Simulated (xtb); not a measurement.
CeF4, charge +1, doublet, at a GFN2-xTB geometry (such geometries of metal compounds can be far from the true shape) (GFN-xTB holds the 4f electrons in the core, so the valence electron count here is even: despite --uhf 1 the run has no net spin, with fractional occupations and almost no gap, and the state isn't the physical one) (the multiplicity is a formal guess), atoms displaced at random by about 0.06 Å a coordinate; GFN2-xTB (xtb 6.7.1).

Starting point, a job that works:

Here is a job for xtb.
```
$ xtb mol.xyz --gfn 2 --chrg 1 --uhf 1 --ohess --json

# file mol.xyz
5

Ce    -0.00164472    -0.05521895     0.03349747
F      1.39592068     0.95231857    -1.23285563
F      1.16452781    -1.26525197     1.34979612
F     -1.34269412    -1.05566905    -1.26855319
F     -0.97200235     1.43984988     1.11187792
```

It converges to -19.55218 Eh.

Edit:
```diff
-$ xtb mol.xyz --gfn 2 --chrg 1 --uhf 1 --ohess --json
+$ xtb mol.xyz --gfn 3 --chrg 1 --uhf 1 --ohess --json
```

Q: What does the program do after this edit?

A: --gfn 3 names no method. The program accepts it and gives the same energy as the correct input, -19.55218 Eh, so here the slip does no harm.

Edit:
```diff
-$ xtb mol.xyz --gfn 2 --chrg 1 --uhf 1 --ohess --json
+$ xtb mol.xyz --gfn 2 --chrg 1 --uhf 1 --ohess --optimise --json
```

Q: What does the program do after this edit?

A: An option is misspelt. The program ignores the option; the run is otherwise unchanged.

Edit:
```diff
-$ xtb mol.xyz --gfn 2 --chrg 1 --uhf 1 --ohess --json
+$ xtb mol.xyz --gfn 2 --chrg 1 --uhf 1 --hess --json
```

Q: What happens when this is run?

A: --hess was run on a geometry that wasn't optimised. The run ends without an error, but with the wrong result: -19.55192 Eh against -19.55218 Eh for the correct input (0.169 kcal/mol). Signs: gradient norm 0.006 Eh/bohr in place of 0.000 Eh/bohr.
